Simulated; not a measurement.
`C[B]1[CH2][AlH]1` + `C[Se]B(F)F` → `F[B]1[CH2][AlH]1` + `C[Se]B(C)F` at 298.15 K and 1 bar (redistribution).

Program: an electronic-structure code. Geometries: PBE0-D4/def2-TZVP. ΔE: electronic, gas phase. CCSD(T)/CBS adds triple-zeta CCSD(T) − MP2 to the extrapolated MP2 energy (def2 sets, frozen cores). For Se outer-core shells are correlated without core-valence functions, which leaves a few kJ/mol of doubt a bond. Scalar relativity is left out up to krypton. One conformer a species, not always the lowest. Close contacts that the SMILES don't draw, and that count in the energies: H···Al 1.95 Å in `C[B]1[CH2][AlH]1`; H···Al 1.99 Å in `F[B]1[CH2][AlH]1`.

| species | CCSD(T)/CBS energy (Eh) | H − E (kJ/mol) | S (J/(mol·K)) |
| --- | --- | --- | --- |
| `C[B]1[CH2][AlH]1` | -346.46977 | 207.6 | 319.2 |
| `C[Se]B(F)F` | -2665.08866 | 144.8 | 345.9 |
| `F[B]1[CH2][AlH]1` | -406.44051 | 114.8 | 301.8 |
| `C[Se]B(C)F` | -2605.10413 | 236.2 | 369.8 |

H − E and S are ideal-gas, rigid-rotor, harmonic terms from PBE0-D4/def2-TZVP, for one conformer and one mirror image of each species. 1 Eh = 2625.50 kJ/mol, R = 8.31446 J/(mol·K).

Task: By hand: ΔE, ΔH, ΔS and ΔG.

Result: ΔE = (-406.44051) + (-2605.10413) − (-346.46977) − (-2665.08866) = 0.01379 Eh = 36.2 kJ/mol. Δ(H − E) = 114.8 + 236.2 − 207.6 − 144.8 = -1.4, so ΔH = 34.8 kJ/mol. ΔS = 301.8 + 369.8 − 319.2 − 345.9 = 6.5 J/(mol·K). ΔG = 34.8 − 298.15 × (6.5)/1000 = 32.9 kJ/mol.

Task: By hand: the equilibrium constant, and the temperature at which ΔG would vanish if ΔH and ΔS stayed fixed.

Result: log₁₀ K = −ΔG/(RT ln 10) = -5.8. ΔG = 0 at ΔH/ΔS = 5354 K, far beyond where these terms or the molecules hold.

The number of gas molecules stays the same, so ΔS is small and ΔH decides. A doubt of 5 kJ/mol in ΔE shifts log₁₀ K by 0.9 here. Other conformers and mirror images would add mixing entropy, several J/(mol·K) or more a flexible species. Modes under 60 cm⁻¹, often nearly free rotors, make the harmonic entropy too high. These are equilibria of isolated gas molecules and say nothing of rates. Largest T1 diagnostic: 0.014 (customary marks: 0.02 for closed shells, 0.045 for open ones).

Wall-clock times of runs on species here (7 to 11 atoms): PBE0-D4/def2-TZVP relaxation (4 runs), 24 to 46 s each; PBE0-D4/def2-TZVP vibrational analysis (4 runs), 57 s to 5.4 min each. They ran on 2 to 4 threads of Arm Neoverse V1 or Arm Neoverse V2 (where recorded). Some hosts were shared with other jobs. The program was a development build.
